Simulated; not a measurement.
Charge is removed step by step from the 4f7/2 level of Rf, starting from [Xe] 4f(5/2: 6, 7/2: 8) 5d10 5f14 6s2 6p6 6d2 7s2. All-electron calculation, Dirac Kohn-Sham, LDA (Slater exchange, Perdew-Wang correlation), spin-unpolarised, spherical densities, finite nucleus; open shells fill j = l - 1/2 first; Fermi nuclear charge, rms radius 5.95 fm (estimated from 0.836 A^(1/3) + 0.57 fm). Program: a radial shooting solver on a logarithmic mesh with Libxc functionals. At the starting occupation the eigenvalue is -672.28 eV. Estimate the energy to remove one whole electron from this level, the eigenvalue at the end, and how far E(n) bends from a straight line.

Answer. Delta-SCF 691.85 eV; final eigenvalue -712.04 eV; the deviation from the straight line is -4.975 eV at 0.5 electron removed, the largest on the grid computed. Slater's transition state (half an electron removed) gives 691.70 eV. Integrating minus the eigenvalue over the occupation (Janak's theorem) gives 691.85 eV. The mean slope of the eigenvalue, de/dn, is 39.8 eV per electron.

Timing: 11 timed runs behind this needed 0.22 to 0.25 s of wall time each (median 0.23 s), on one thread (processor not recorded).
